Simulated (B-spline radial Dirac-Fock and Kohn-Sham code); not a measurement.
**Elastic scattering of 500 eV electrons by the Fl atom**

Method: relativistic (Dirac) partial waves in the static field of the Dirac-Fock atom with Furness-McCarthy exchange, without polarisation or absorption potentials. Computed with an atomic code on a B-spline grid.

Input of the calculation (task.json; shells as n, l, electrons):

```json
{"items": [{
  "Z": 114,
  "q": 0,
  "cfg": [[1, 0, 2], [2, 0, 2], [2, 1, 6], [3, 0, 2], [3, 1, 6], [3, 2, 10], [4, 0, 2], [4, 1, 6], [4, 2, 10], [4, 3, 14], [5, 0, 2], [5, 1, 6], [5, 2, 10], [5, 3, 14], [6, 0, 2], [6, 1, 6], [6, 2, 10], [7, 0, 2], [7, 1, 2]],
  "A": 290,
  "rrms": 6.1036,
  "do": "elastic",
  "energies": [[500, 0]],
  "theta": [0, 1, 2, 3, 5, 7, 10, 15, 20, 25, 30, 40, 50, 60, 70, 80, 90, 100, 110, 120, 130, 140, 150, 160, 170, 180]
}]}
```

Command: `python xray2_run.py task.json out`

```
θ (°)  dσ/dΩ (a₀²/sr)  Sherman function
    0             197             0.000
    1             192             0.000
    2             179             0.000
    3             159             0.000
    5             114            -0.001
    7            74.0            -0.002
   10            35.2            -0.007
   15            8.37            -0.034
   20            1.86            -0.088
   25            1.57             0.020
   30            2.20             0.093
   40            1.38             0.195
   50          0.0499             0.797
   60           0.494            -0.251
   70           0.920            -0.102
   80           0.359            -0.037
   90          0.0159            -0.369
  100           0.244            -0.181
  110           0.245            -0.230
  120          0.0409            -0.692
  130           0.160             0.056
  140           0.285             0.089
  150          0.0611             0.223
  160           0.147            -0.058
  170           0.943            -0.016
  180            1.48             0.000
```

The total elastic cross section is 16.5 a₀², the first transport cross section 3.60 a₀² and the second, weighted with (3/2) sin²θ, 4.92 a₀². The mean deflection is ⟨1 − cos θ⟩ = 0.218, and 7.2 % of the collisions scatter beyond 90°.

On this grid of angles the cross section has minima near 25°, 50°, 90°, 120°, 150°, from interference among the few low partial waves with large phase shifts.

Phase shifts modulo π (rad) for κ = −1 to −5: -0.932, -0.515, 0.167, 0.626, 0.891.
